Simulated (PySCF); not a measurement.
**r²SCAN beside CCSD(T) along the halogens: bonds to At**

r²SCAN and CCSD(T) in PySCF with def2-TZVPP on every atom (core potentials on I, At), for the lowest determinant that a PBE0 search found; no spin–orbit coupling.

```tsv
molecule	state (unpaired electrons)	r²SCAN Re (Å)	r²SCAN ωe (cm⁻¹)	r²SCAN De (eV)	CCSD(T) Re (Å)	CCSD(T) ωe (cm⁻¹)	CCSD(T) De (eV)
AtF	singlet (closed shell)	2.010	577	2.90	2.008	577	2.68
AtCl	singlet (closed shell)	2.422	357	2.34	?	?	?
AtI	singlet (closed shell)	2.763	189	1.91	2.771	186	1.76
At2	singlet (closed shell)	2.852	159	1.81	2.858	156	1.70
```

(1) Estimate the CCSD(T) values of AtCl by adding the mean shift from r²SCAN to CCSD(T) of the other rows, and compare with the calculation.

(2) What are the mean differences of r²SCAN from CCSD(T) over the whole series?

In a basis of this size CCSD(T) is itself not converged; it tends to give bonds that are too long and too weak.

Correlated steps freeze the inner cores (5 to 9 orbitals); shallow outer-core shells are correlated. Spin–orbit coupling is left out, which matters for elements this heavy, above all for dissociation energies. Where the molecule has an RHF reference, its open-shell atoms are computed with UHF.

Answers

(1) The mean shifts are +0.4 pm, -2 cm⁻¹ and -0.16 eV, which give 2.426 Å, 355 cm⁻¹ and 2.18 eV. CCSD(T)/def2-TZVPP gives Re = 2.426 Å, ωe = 356 cm⁻¹, De = 2.14 eV.

(2) Re -0.4 pm, ωe +2 cm⁻¹, De +0.17 eV.
